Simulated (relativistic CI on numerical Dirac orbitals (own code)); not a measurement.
Radial Dirac CI calculation of Yb XLI.

Command:

```sh
python run_levels.py task.json out
```

Input:

```
atom Yb  Z=70  charge=40  electrons=30
nucleus A=174  rms_radius_fm=5.3108
hamiltonian dirac-coulomb  breit=on  qed=on  c_scale=1
orbitals kli  potential=per-configuration
slater_scale 1
correlation none
mixing on
grid step=0.0125 r_max=3.6
scf mixing=0.4 start=green max_iterations=30 tolerance=2e-08 node_fill=0.05
configurations
  [Ar] 3d10 4s2
end
```

Output:

```
SCF 1: [Ar] 3d10 4s2
 iter      energy (Ha)   residual   last orbital (Ha)
    1    -12902.259554   6.83e+00   -103.25089
    2    -13010.555555   3.85e+00    -88.99265
    3    -13058.519451   2.28e-01    -73.21589
    4    -13058.784760   1.62e-01    -73.26542
    5    -13058.875480   8.30e-04    -72.72996
    6    -13058.875538   2.57e-04    -72.72908
    7    -13058.875545   3.91e-05    -72.72850
    8    -13058.875544   6.31e-07    -72.72859
    9    -13058.875544   4.29e-07    -72.72859
   10    -13058.875544   1.56e-09    -72.72858
orbital energies (Ha): 2p1/2 -430.8096  2p3/2 -392.2707  3s -150.4888  3p1/2 -142.9811  3p3/2 -134.4516  3d3/2 -121.9854  3d5/2 -120.0936  4s -72.7286
configuration averages (Ha): Dirac-Coulomb, Breit, QED
  4s2                         -13058.875544   13.608423    9.561104
levels: no., configuration, term, J, E (cm-1), weight
   1 4s2                    1S   0                0.0  1.00
lowest total energy -13035.706017 Ha
end: converged
```

Against the reference input this run has: iteration limit 30. The reference run ends at -13035.706017 Ha with Breit and QED terms. The change (iteration limit 30) leaves the energy and the levels as they were.
